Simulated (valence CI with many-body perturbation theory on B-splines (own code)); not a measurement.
# E1 line list for Mt XCIV

Calculated by configuration interaction combined with many-body perturbation theory (CI+MBPT): six valence electrons over a frozen Dirac-Fock core [Ne], radial functions for each j: 9 s, 9 p, 8 d, 6 f, 3 g, 1 h, with the one-electron correlation potential Σ1, the two-electron term Σ2, the three-electron term Σ3, Breit, model QED; selected CI, second order for the rest, scaled by the run's own slope (own B-spline code, finite nucleus).

The last digits are not significant, and no measured levels were compared; by estimate large intervals hold to a few tenths of a per cent, small ones and those within an open d or f shell to about a per cent. Among the levels kept, up to 1500 cm⁻¹ of a level comes from second order outside the variational space, and about a tenth of that is noise between levels of different J, which matters for small intervals.

Lines 151 to 177 of 177 in falling wavelength, among levels below 249.09 Ry, chosen from the strongest by gf and those to the six lowest levels. Wavelengths and rates use the calculated energies. Electric multipoles are in the length gauge with retardation, E1 and E2 with the static RPA response of the core. Weak lines are less certain than strong ones. Lines between different terms over intervals too small for the method are left out, as are lines whose strength nearly cancels. The highest levels of a list are the least certain.

Levels are named by their leading jj configuration (3d3/2^4 stands for four electrons in 3d with j = 3/2), which in mixed levels can hold well under half, so a name can repeat and another be missing. Letters in brackets count levels of one name in rising energy.

| λ vac (nm) | Upper | Lower | A (s⁻¹) | S (a.u.) |
| --- | --- | --- | --- | --- |
| 0.4280 | (3s^2 3p1/2 3p3/2 3d3/2^2) J=3 [a] | (3s^2 3p1/2^2 3p3/2 3d3/2) J=3 | 1.72e+13 | 4.65e-03 |
| 0.4280 | (3s 3p1/2^2 3p3/2^2 3d3/2) J=0 | (3s^2 3p1/2^2 3p3/2 3d3/2) J=1 | 2.79e+13 | 1.08e-03 |
| 0.4271 | (3s^2 3p1/2 3p3/2^2 3d3/2) J=2 [a] | (3s^2 3p1/2^2 3p3/2^2) J=2 | 3.59e+11 | 6.89e-05 |
| 0.4260 | (3s^2 3p1/2 3p3/2 3d3/2^2) J=1 | (3s^2 3p1/2^2 3p3/2 3d3/2) J=2 | 8.62e+12 | 9.87e-04 |
| 0.4260 | (3s 3p1/2^2 3p3/2^2 3d3/2) J=2 [b] | (3s^2 3p1/2^2 3p3/2 3d3/2) J=1 | 1.33e+12 | 2.54e-04 |
| 0.4259 | (3s^2 3p1/2 3p3/2 3d3/2^2) J=3 [a] | (3s^2 3p1/2^2 3p3/2 3d3/2) J=2 | 6.78e+12 | 1.81e-03 |
| 0.4258 | (3s 3p1/2^2 3p3/2^2 3d3/2) J=2 [b] | (3s^2 3p1/2^2 3p3/2 3d3/2) J=3 | 2.89e+13 | 5.51e-03 |
| 0.4255 | (3s^2 3p1/2 3p3/2^2 3d3/2) J=3 [a] | (3s^2 3p1/2^2 3p3/2^2) J=2 | 1.56e+12 | 4.15e-04 |
| 0.4250 | (3s^2 3p1/2 3p3/2^2 3d3/2) J=1 [b] | (3s^2 3p1/2^2 3p3/2^2) J=2 | 1.20e+13 | 1.37e-03 |
| 0.4243 | (3s^2 3p1/2 3p3/2 3d3/2^2) J=4 | (3s^2 3p1/2^2 3p3/2 3d3/2) J=3 | 4.20e+13 | 1.43e-02 |
| 0.4241 | (3s^2 3p1/2 3p3/2 3d3/2^2) J=3 [b] | (3s^2 3p1/2^2 3p3/2 3d3/2) J=3 | 1.67e+13 | 4.40e-03 |
| 0.4238 | (3s 3p1/2^2 3p3/2^2 3d3/2) J=2 [b] | (3s^2 3p1/2^2 3p3/2 3d3/2) J=2 | 6.10e+11 | 1.15e-04 |
| 0.4221 | (3s 3p1/2^2 3p3/2^2 3d3/2) J=1 [c] | (3s^2 3p1/2^2 3p3/2 3d3/2) J=0 | 7.10e+13 | 7.90e-03 |
| 0.4220 | (3s^2 3p1/2 3p3/2 3d3/2^2) J=3 [b] | (3s^2 3p1/2^2 3p3/2 3d3/2) J=2 | 9.20e+13 | 2.39e-02 |
| 0.4220 | (3s 3p1/2^2 3p3/2^2 3d3/2) J=1 [c] | (3s^2 3p1/2^2 3p3/2 3d3/2) J=1 | 5.74e+13 | 6.39e-03 |
| 0.4210 | (3s 3p1/2^2 3p3/2^2 3d3/2) J=2 [c] | (3s^2 3p1/2^2 3p3/2 3d3/2) J=1 | 9.20e+13 | 1.69e-02 |
| 0.4209 | (3s 3p1/2^2 3p3/2^2 3d3/2) J=2 [c] | (3s^2 3p1/2^2 3p3/2 3d3/2) J=3 | 9.79e+11 | 1.80e-04 |
| 0.4204 | (3s^2 3p1/2 3p3/2^2 3d3/2) J=2 [b] | (3s^2 3p1/2^2 3p3/2^2) J=2 | 5.77e+12 | 1.06e-03 |
| 0.4198 | (3s 3p1/2^2 3p3/2^2 3d3/2) J=1 [c] | (3s^2 3p1/2^2 3p3/2 3d3/2) J=2 | 4.51e+12 | 4.94e-04 |
| 0.4189 | (3s 3p1/2^2 3p3/2^2 3d3/2) J=2 [c] | (3s^2 3p1/2^2 3p3/2 3d3/2) J=2 | 8.55e+13 | 1.55e-02 |
| 0.4171 | (3s^2 3p1/2 3p3/2^2 3d3/2) J=1 [c] | (3s^2 3p1/2^2 3p3/2^2) J=0 | 2.25e+13 | 2.42e-03 |
| 0.4167 | (3s^2 3p1/2 3p3/2^2 3d3/2) J=3 [b] | (3s^2 3p1/2^2 3p3/2^2) J=2 | 1.11e+14 | 2.77e-02 |
| 0.4141 | (3s^2 3p1/2 3p3/2^2 3d3/2) J=2 [c] | (3s^2 3p1/2^2 3p3/2^2) J=2 | 1.85e+14 | 3.25e-02 |
| 0.4136 | (3s^2 3p1/2 3p3/2^2 3d3/2) J=1 [d] | (3s^2 3p1/2^2 3p3/2^2) J=0 | 1.50e+14 | 1.57e-02 |
| 0.4125 | (3s^2 3p1/2 3p3/2^2 3d3/2) J=1 [c] | (3s^2 3p1/2^2 3p3/2^2) J=2 | 1.22e+14 | 1.26e-02 |
| 0.4090 | (3s^2 3p1/2 3p3/2^2 3d3/2) J=1 [d] | (3s^2 3p1/2^2 3p3/2^2) J=2 | 1.54e+14 | 1.56e-02 |
| 0.3669 | (3s^2 3p1/2 3p3/2^2 3d5/2) J=3 | (3s^2 3p1/2^2 3p3/2^2) J=2 | 1.26e+10 | 2.14e-06 |

Timing: the calculation behind this took 6.8 min (wall time) on one thread of Intel Xeon at 2.3 GHz. The host was shared with other jobs, which can slow a run.
